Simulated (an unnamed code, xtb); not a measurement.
# Isomers of C4H5F2N in order of energy

9 gas-phase structures of C4H5F2N, from a drawn sample of its isomers (lower ones may exist). Each was relaxed with GFN2-xTB; where two conformers were screened, the lower at r2SCAN-D4/def2-SVP is listed:

A. `[H]/N=C1/CCC1(F)F`, a singlet
B. `F/C=C/N=C/CF`, a singlet
C. `C=N/C=C\C(F)F`, a singlet
D. `N#CCCC(F)F`, a singlet
E. `FC1(F)C=NCC1`, a singlet
F. `FC(F)=CN1CC1`, a singlet
G. `C[C@](F)(C#N)CF`, a singlet
H. `C[C@H](C#N)C(F)F`, a singlet
I. `N#C[C@H](F)CCF`, a singlet

Problem. Estimate their order in r2SCAN-D4/def2-SVP energy at these geometries, lowest first.

Solution. Calculated order at r2SCAN-D4/def2-SVP: D (0.000), H (0.075), E (0.094), G (0.588), I (0.691), A (0.791), C (1.015), B (1.336), F (2.007) eV. Less than 1 kcal/mol parts H and E, so the order within that pair means little.

Energies above the lowest of each column, in eV; the last columns are at B3LYP-D3(BJ)/def2-SVP geometries and were run for some of them only (a dash: not run or not comparable):

```json
{"structure": "D", "GFN2-xTB": "0.620", "HF/STO-3G": "0.146", "r2SCAN-D4/def2-SVP": "0.000", "B3LYP-D3(BJ)/def2-SVP": "0.000", "CCSD(T)/def2-SVP + ΔMP2/def2-TZVPP": "0.000"}
{"structure": "H", "GFN2-xTB": "0.702", "HF/STO-3G": "0.199", "r2SCAN-D4/def2-SVP": "0.075", "B3LYP-D3(BJ)/def2-SVP": "0.076", "CCSD(T)/def2-SVP + ΔMP2/def2-TZVPP": "0.069"}
{"structure": "E", "GFN2-xTB": "0.000", "HF/STO-3G": "0.000", "r2SCAN-D4/def2-SVP": "0.094", "B3LYP-D3(BJ)/def2-SVP": "0.210", "CCSD(T)/def2-SVP + ΔMP2/def2-TZVPP": "0.331"}
{"structure": "G", "GFN2-xTB": "1.018", "HF/STO-3G": "0.570", "r2SCAN-D4/def2-SVP": "0.588", "B3LYP-D3(BJ)/def2-SVP": "0.553", "CCSD(T)/def2-SVP + ΔMP2/def2-TZVPP": "–"}
{"structure": "I", "GFN2-xTB": "0.985", "HF/STO-3G": "0.624", "r2SCAN-D4/def2-SVP": "0.691", "B3LYP-D3(BJ)/def2-SVP": "0.624", "CCSD(T)/def2-SVP + ΔMP2/def2-TZVPP": "–"}
{"structure": "A", "GFN2-xTB": "0.786", "HF/STO-3G": "1.057", "r2SCAN-D4/def2-SVP": "0.791", "B3LYP-D3(BJ)/def2-SVP": "0.881", "CCSD(T)/def2-SVP + ΔMP2/def2-TZVPP": "–"}
{"structure": "C", "GFN2-xTB": "1.295", "HF/STO-3G": "2.366", "r2SCAN-D4/def2-SVP": "1.015", "B3LYP-D3(BJ)/def2-SVP": "–", "CCSD(T)/def2-SVP + ΔMP2/def2-TZVPP": "–"}
{"structure": "B", "GFN2-xTB": "1.195", "HF/STO-3G": "2.422", "r2SCAN-D4/def2-SVP": "1.336", "B3LYP-D3(BJ)/def2-SVP": "–", "CCSD(T)/def2-SVP + ΔMP2/def2-TZVPP": "–"}
{"structure": "F", "GFN2-xTB": "1.292", "HF/STO-3G": "2.478", "r2SCAN-D4/def2-SVP": "2.007", "B3LYP-D3(BJ)/def2-SVP": "–", "CCSD(T)/def2-SVP + ΔMP2/def2-TZVPP": "–"}
```

CCSD(T)/def2-SVP + ΔMP2/def2-TZVPP puts D lowest of those it was run on; GFN2-xTB picks E, HF/STO-3G picks E. Flexible structures stand in one conformer each, not always the lowest. Frequencies (GFN2-xTB) were run for D, E, H alone. ΔMP2 is the change of the MP2 energy from the smaller to the larger basis.

Over these structures GFN2-xTB departs from r2SCAN-D4/def2-SVP by 0.340 eV on average once a common shift is removed. The r2SCAN-D4/def2-SVP energy: about 2.1 s on a shared host (unnamed code).

Hardware used for the timed runs behind this: 2 threads of Intel Xeon at 2.7 GHz. The machines were shared with other jobs. The unnamed code was a development build.
